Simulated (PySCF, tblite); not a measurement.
Rigid-rotor lines calculated for a species of formula C9H13F (commonest isotopes; PBE0/pcSseg-1 in PySCF (dipole) on a GFN2-xTB geometry, gas phase), labelled J(Ka,Kc):

```json
{"transition": "1(1,1) ← 0(0,0)", "MHz": "2849.3"}
{"transition": "1(0,1) ← 0(0,0)", "MHz": "2054.8"}
{"transition": "2(1,1) ← 1(1,0)", "MHz": "4289.7"}
{"transition": "2(1,2) ← 1(1,1)", "MHz": "3929.7"}
{"transition": "2(0,2) ← 1(0,1)", "MHz": "4082.4"}
```

**Question.** Find the rotational constants.

**Answer.** 1(0,1) ← 0(0,0) is B + C, 2(1,1) ← 1(1,0) is 3B + C and 2(1,2) ← 1(1,1) is B + 3C, so B − C is half the difference of the last two, 180.0 MHz. 1(1,1) ← 0(0,0) is A + C. A = 1911.9, B = 1117.4, C = 937.4 MHz.

**Question.** What moments of inertia, asymmetry and inertial defect follow?

**Answer.** I = 505379 MHz·u·Å² over each constant: Ia = 264.34, Ib = 452.28, Ic = 539.11 u·Å²; κ = (2B − A − C)/(A − C) = -0.631 (asymmetric top); Δ = Ic − Ia − Ib = -177.51 u·Å².

**Question.** Which dipole components do these lines need?

**Answer.** μa and μb (a-type: ΔKa even, ΔKc odd; b-type: both odd). The calculation gives |μa| = 0.32 D, |μb| = 1.08 D, |μc| = 1.23 D.

**Question.** Predict further lines from these constants: 4(0,4) ← 3(1,3); 3(2,1) ← 3(1,2); 4(2,3) ← 3(2,2); 3(2,2) ← 3(1,3); 2(1,1) ← 2(1,2); 4(2,3) ← 3(1,3); 2(2,0) ← 2(1,1); 3(3,0) ← 2(2,0); 4(4,1) ← 4(3,2); 4(3,2) ← 4(2,3); 3(3,1) ← 2(2,1); 4(3,2) ← 3(3,1); 4(4,1) ← 3(3,1); 3(2,1) ← 2(1,1); 1(1,1) ← 1(0,1); 4(2,2) ← 4(1,3).

**Answer.** 
```csv
transition,MHz,type,branch
"2(1,1) ← 2(1,2)",540,a,Q
"1(1,1) ← 1(0,1)",794,c,Q
"4(2,2) ← 4(1,3)",2188,b,Q
"3(2,1) ← 3(1,2)",2264,b,Q
"2(2,0) ← 2(1,1)",2411,b,Q
"3(2,2) ← 3(1,3)",3209,b,Q
"4(3,2) ← 4(2,3)",4507,b,Q
"4(4,1) ← 4(3,2)",6149,b,Q
"4(0,4) ← 3(1,3)",7517,b,R
"4(2,3) ← 3(2,2)",8198,a,R
"4(3,2) ← 3(3,1)",8267,a,R
"3(2,1) ← 2(1,1)",8680,c,R
"3(3,0) ← 2(2,0)",10578,c,R
"3(3,1) ← 2(2,1)",10603,c,R
"4(2,3) ← 3(1,3)",11407,c,R
"4(4,1) ← 3(3,1)",14416,c,R
```

**Question.** Which structure gave them?

**Answer.** `CC(C)C1=CC=C[C@]1(C)F`, point group C1. Three constants can't fix a structure by themselves; this is the one that was computed:
```xyz
23
C9H13F angstrom
C      2.155    0.904    0.297
C      1.252   -0.335    0.226
C      1.890   -1.413   -0.648
C     -0.096    0.068   -0.277
C     -0.570    0.082   -1.530
C     -1.913    0.643   -1.553
C     -2.281    0.982   -0.316
C     -1.195    0.573    0.647
C     -1.698   -0.532    1.578
F     -0.773    1.632    1.440
H      1.707    1.668    0.926
H      2.300    1.317   -0.699
H      3.126    0.637    0.709
H      1.139   -0.728    1.243
H      2.112   -1.021   -1.637
H      1.224   -2.266   -0.753
H      2.822   -1.752   -0.200
H     -0.059   -0.250   -2.415
H     -2.488    0.767   -2.453
H     -3.198    1.431    0.013
H     -2.022   -1.387    0.991
H     -0.904   -0.836    2.256
H     -2.533   -0.157    2.164
```

The values belong to one conformer (point group C1) with, in the numbering `[CH3:1][CH:2]([CH3:3])[C:4]1=[CH:5][CH:6]=[CH:7][C@:8]1([CH3:9])[F:10]`, C1–C2–C4–C5 93°. Its GFN2-xTB frequencies are all real (lowest 32 cm⁻¹). Zero-point vibration and centrifugal distortion are left out. A rigid rotor knows nothing of internal rotation, which can split or shift real lines.

Wall time with 23 atoms in the input: PBE0/pcSseg-1 NMR shielding in PySCF, 51 s, on one thread of Arm Neoverse V2. The hosts were shared with other jobs, which can slow a run.
